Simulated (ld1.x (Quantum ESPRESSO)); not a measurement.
## Cm (Z = 96): variants of one RRKJ potential

Base potential:

```json
{"Element": "curium", "Generator": "ld1.x (Quantum ESPRESSO) 7.5", "Type": "norm-conserving RRKJ (Kleinman–Bylander form)", "Functional": "PBE", "Relativity": "scalar-relativistic", "Frozen core": "[Xe] 4f14 5d10", "Valence charge": "18", "Reference configuration": "5f7 6s2 6p6 6d1 7s1 7p0 (charge +1)", "Partial waves": "6s (bound): rc 2.30 bohr; 6d (bound): rc 3.10 bohr; 5f (bound): rc 1.50 bohr; 6p (bound): rc 1.90 bohr", "Local potential": "the p channel", "Core correction": "none", "rho0": "0.01"}
```

Occupied shells without a wave of their own: 7s. They enter only through the test configuration that unscreens the potential.

Cutoffs, loose and tight: the cutoffs (Ry, on a coarse ladder) from which the occupation-weighted sum of valence levels, in a spherical-Bessel basis at the reference potential, stays within 10 and 1 mRy of its value at 400 Ry. They do not see the model core or the augmentation charge, which bear on the density cutoff. Test errors are all-electron minus pseudo excitation energies from the reference, over the configurations 5f7 6s2 6p6 6d1 7s2 7p0; 5f7 6s2 6p6 6d1 7s0 7p0; 5f7 6s2 6p6 6d0 7s0 7p0; 5f7 6s1 6p6 6d1 7s2 7p0; 5f7 6s2 6p6 6d2 7s0 7p0; 5f7 6s2 6p6 6d1.5 7s1.5 7p0; 5f7 6s2 6p5 6d1 7s2 7p0. A dash means not determined; rows that change the core or the reference have their own tests.

| change | outcome | cutoff, loose | cutoff, tight | bound ghosts | largest test error (meV) |
| --- | --- | --- | --- | --- | --- |
| base | generated, misses its reference levels by 0.35 eV | 90 Ry | 120 Ry | none | -596 |
| wave 6s (bound): rc 2.30 bohr becomes 6s (bound): rc 1.50 bohr | generated, misses its reference levels by 0.18 eV | 90 Ry | 140 Ry | none | -312 |
| wave 6s (bound): rc 2.30 bohr becomes 6s (bound): rc 2.12 bohr | generated, misses its reference levels by 0.37 eV | 90 Ry | 120 Ry | none | -638 |
| wave 6s (bound): rc 2.30 bohr becomes 6s (bound): rc 2.34 bohr | generated, misses its reference levels by 0.32 eV | 90 Ry | 120 Ry | none | -551 |
| wave 6s (bound): rc 2.30 bohr becomes 6s (bound): rc 2.56 bohr | generated, misses its reference levels by 0.16 eV | 90 Ry | 120 Ry | none | -298 |
| wave 6s (bound): rc 2.30 bohr becomes 6s (bound): rc 2.90 bohr | generated, misses its reference levels by 0.34 eV | 90 Ry | 120 Ry | none | +501 |
| wave 6s (bound): rc 2.30 bohr becomes 6s (bound): rc 3.10 bohr | generated, misses its reference levels by 0.71 eV | 90 Ry | 120 Ry | none | +1058 |
| wave 6s (bound): rc 2.30 bohr becomes 6s (bound): rc 3.36 bohr | generated, misses its reference levels by 0.96 eV | 90 Ry | 120 Ry | none | +1361 |

(1) What comes out with this change to the base: wave 6s (bound): rc 2.30 bohr becomes 6s (bound): rc 1.84 bohr?

## Answers

(1) outcome: generated, misses its reference levels by 0.29 eV; cutoff, loose: 90 Ry; cutoff, tight: 120 Ry; bound ghosts: none; largest test error (meV): -505.

Reading the sweep of the s radius (base included, trends over the rows without a ghost): The loose cutoff stays near 90 Ry. The median size of the test errors (rows with all tests solved) is not monotonic: lowest 172.9 meV at 2.56 bohr, highest 909.2 meV at 3.36 bohr.

Run times: 9 timed runs behind this needed 2.7 to 4.3 s of wall time each (median 2.8 s), on one thread (processor not recorded).
